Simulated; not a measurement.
A set of 12 reactions (isomerisation), with CCSD(T)/CBS values in kJ/mol:

| reaction | ΔE |
| --- | --- |
| `C/C=C/C(C)C` → `C=CC(C)CC` | 6.8 |
| `CC1C=N1` → `CN1C=C1` | 170.0 |
| `C=CC(N)=O` → `NCC=C=O` | 102.9 |
| `FC(F)CCC(F)F` → `FCC(F)CC(F)F` | 36.0 |
| `C/C=C/C(C)C` → `C/C=C\CCC` | 7.5 |
| `C[SiH]1CO1` → `C=C(O)[SiH3]` | 77.9 |
| `C=CC(N)=O` → `NC1=COC1` | 201.0 |
| `C[SiH]1CN1` → `C=NC[SiH3]` | 51.2 |
| `C#CCCCCC` → `CC=C1CCCC1` | -124.2 |
| `C[SiH]1CO1` → `CC(=O)[SiH3]` | 49.9 |
| `C#CCCCCC` → `CC1=CCCCC1` | -149.2 |
| `CC(C)=N[SiH3]` → `CCC(=N)[SiH3]` | 65.8 |

Isolated molecules relaxed with PBE0-D4/def2-TZVP; ΔE leaves out vibrations. CCSD(T)/CBS is the MP2 limit (def2-TZVPP, def2-QZVPP) plus CCSD(T) − MP2 in def2-TZVPP, frozen cores. Double bonds are as drawn, so ΔE can hold a change between cis and trans. DFT in def2-TZVPP. One conformer a species, not always the lowest.

Problem. Give the mean, mean absolute and largest difference (level minus CCSD(T)/CBS, kJ/mol) for: PBE-D4, r2SCAN-D4, PBE0-D4, ωB97X-V, B2PLYP, PBE, r2SCAN, PBE0, MP2/def2-TZVPP, CCSD(T)/def2-TZVPP, HF/def2-QZVPP, MP2/def2-QZVPP, HF/CBS(def2), CCSD/CBS(def2). (An estimate is asked.)

Solution. The program gave:
```tsv
level	mean	mean absolute	largest
PBE-D4	-4.3	5.8	-18.5
r2SCAN-D4	1.1	6.1	-14.8
PBE0-D4	-3.4	7.5	-26.2
ωB97X-V	-2.0	4.8	-15.4
B2PLYP	1.2	4.6	10.9
PBE	-3.4	5.2	-14.8
r2SCAN	1.3	6.1	-14.2
PBE0	-2.7	7.1	-23.2
MP2/def2-TZVPP	2.6	4.1	9.9
CCSD(T)/def2-TZVPP	-1.3	2.5	-7.6
HF/def2-QZVPP	0.8	14.5	32.7
MP2/def2-QZVPP	3.4	4.8	11.6
HF/CBS(def2)	0.8	14.5	32.6
CCSD/CBS(def2)	0.4	0.7	1.9
```

The largest T1 diagnostic in the set is 0.015, for `C=CC(N)=O` (customary mark 0.02).

CCSD(T)/CBS is a level of theory with its own doubt, and the functionals carry their triple-zeta basis error, so these figures describe this set and don't rank the functionals.

Wall-clock times of runs on species here (9 to 19 atoms): PBE0-D4/def2-TZVPP single point (20 runs), 1.3 to 12 s each on 2 to 4 threads, plus one NVIDIA H100 GPU for 8 of the runs; PBE0-D4/def2-TZVP vibrational analysis (13 runs), 70 s to 4.3 min each on 2 to 4 threads, plus one NVIDIA H100 GPU for 2 of the runs. They ran on various AMD EPYC, Arm Neoverse and Intel Xeon processors. The hosts and some GPUs were shared with other jobs. The program was a development build.
